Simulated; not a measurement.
Species: At. Configuration: [Hg] 6p(up 2.75, down 2.25) (fractional occupations, a model configuration). Method: scalar-relativistic Kohn-Sham, BLYP, spin-polarised, spherical densities, finite nucleus; Fermi nuclear charge, rms radius 5.5391 fm; computed with a radial shooting solver on a logarithmic mesh with Libxc functionals.

Unscreened Slater integrals over Kohn-Sham orbitals (hartree). They are taken over the spin-up orbitals.

F0(6p,6p): 0.34271
F2(6p,6p): 0.18237
F0(6p,6s): 0.38740
G1(6p,6s): 0.23041
F0(6p,5d): 0.42957
F2(6p,5d): 0.12814
G1(6p,5d): 0.043733
G3(6p,5d): 0.038254
F0(6s,6s): 0.46148
F0(6s,5d): 0.54914
G2(6s,5d): 0.10520
F0(5d,5d): 0.80231
F2(5d,5d): 0.42215
F4(5d,5d): 0.28394

Derived for the open shells (J is the average intra-shell exchange parameter used in DFT+U). 6p: J = F2/5 = 0.03647 hartree.

Cost: the calculation behind this took 0.31 s on one thread (processor not recorded).
